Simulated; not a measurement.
Es LXXXIII, 17 electrons, occupied as [Ne] 3s2 3p5.

Method: Dirac Kohn-Sham, LB94 model potential, spin-unpolarised, spherical densities, finite nucleus; open shells fill j = l - 1/2 first; Fermi nuclear charge, rms radius 5.85 fm (estimated from 0.836 A^(1/3) + 0.57 fm); computed with a radial shooting solver on a logarithmic mesh with Libxc functionals.

Energy parts (hartree):
| part | energy |
|---|---|
| kinetic | 34130.4779 |
| electron-nucleus | -61000.8847 |
| Hartree | 2079.6458 |
(The LB94 potential has no energy functional, so no total or exchange-correlation energy is given.)

Orbitals (lengths in bohr, moments of r in powers of bohr; <r^-3> diverges for s and p1/2; r(max) is where P^2 peaks; r(90%) holds 90 % of the orbital's charge):
orbital,occ.,eigenvalue (hartree),r(90%),<r^-3>,r(max),<r^4>,small-component weight
1s1/2,2,-5394.999,0.0228,-,0.007059,1.306e-07,1.52e-01
2s1/2,2,-1261.425,0.0793,-,0.04306,0.00001634,3.68e-02
2p1/2,2,-1233.645,0.0681,-,0.02994,9.035e-06,3.70e-02
2p3/2,4,-1025.133,0.0824,47470,0.03975,0.00001916,3.04e-02
3s1/2,2,-498.7188,0.183,-,0.1184,0.0004750,1.42e-02
3p1/2,2,-488.2203,0.174,-,0.1083,0.0003825,1.42e-02
3p3/2,3,-432.0910,0.197,14160,0.1258,0.0006281,1.24e-02
3d3/2,0,-418.8485,0.172,2623,0.09434,0.0003538,1.22e-02
3d5/2,0,-407.1456,0.178,1928,0.09886,0.0004062,1.18e-02
4s1/2,0,-263.2410,0.334,-,0.2386,0.005486,7.37e-03

The highest occupied level is 3p3/2 at -11757.8 eV. The electron density at the nucleus is 1.114e+07 e/bohr^3. For comparison, the ionisation energy in NIST's Atomic Spectra Database is 11740 eV (theoretical). In exact Kohn-Sham theory the highest level is minus the ionisation energy, but local and semilocal functionals leave it too shallow, through self-interaction and a potential that decays too fast; potentials with the right tail come closer. The density falls to 0.001 e/bohr^3 at r = 0.42 bohr. Summed over all electrons, <r^2> = 0.1508 bohr^2, which gives a Langevin (diamagnetic) susceptibility term of -0.119 x 10^-6 cm^3/mol.

Beside tabulated values, note that spin-unpolarised runs miss the spin-polarisation part of the exchange energy of open shells.

Timing: the run behind this took 0.08 s on one thread (processor not recorded).
